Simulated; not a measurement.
Correlation energies from several functionals, in hartree. Species: Bk4+ [Rn] 5f7; O4+ [He] 2s2; Ga2+ [Ar] 3d10 4s1. Method: non-relativistic Kohn-Sham, LDA (Slater exchange, Perdew-Wang correlation), spin-polarised, spherical densities, point nucleus; computed with a radial shooting solver on a logarithmic mesh with Libxc functionals. Every spin shell is full or empty, so the densities are truly spherical. Functionals are evaluated on that one density, not self-consistently.

[
 {"functional": "PW92", "Bk4+": "-10.085", "O4+": "-0.30734", "Ga2+": "-2.6617"},
 {"functional": "VWN5", "Bk4+": "-10.125", "O4+": "-0.30876", "Ga2+": "-2.6746"},
 {"functional": "Wigner", "Bk4+": "-4.9897", "O4+": "-0.20645", "Ga2+": "-1.5312"},
 {"functional": "Chachiyo", "Bk4+": "-9.9752", "O4+": "-0.30141", "Ga2+": "-2.6220"},
 {"functional": "PBE", "Bk4+": "-6.0061", "O4+": "-0.10068", "Ga2+": "-1.4023"},
 {"functional": "PBEsol", "Bk4+": "-6.6985", "O4+": "-0.12470", "Ga2+": "-1.6056"},
 {"functional": "LYP", "Bk4+": "-5.1605", "O4+": "-0.12385", "Ga2+": "-1.4187"},
 {"functional": "PW91", "Bk4+": "-6.4371", "O4+": "-0.11674", "Ga2+": "-1.5249"},
 {"functional": "AM05", "Bk4+": "-9.5446", "O4+": "-0.26965", "Ga2+": "-2.4550"},
 {"functional": "OP (B88)", "Bk4+": "-5.0872", "O4+": "-0.13390", "Ga2+": "-1.3728"},
 {"functional": "revTPSS", "Bk4+": "-6.0454", "O4+": "-0.10718", "Ga2+": "-1.4244"},
 {"functional": "SCAN", "Bk4+": "-6.0580", "O4+": "-0.10279", "Ga2+": "-1.4131"},
 {"functional": "r2SCAN", "Bk4+": "-6.0673", "O4+": "-0.10313", "Ga2+": "-1.4216"},
 {"functional": "B95", "Bk4+": "-7.5388", "O4+": "-0.13190", "Ga2+": "-1.6878"},
 {"functional": "Tao-Mo", "Bk4+": "-5.8928", "O4+": "-0.079117", "Ga2+": "-1.3386"}
]

Run times: 3 timed runs behind this took 0.12 to 0.47 s of wall time each, on one thread (processor not recorded).
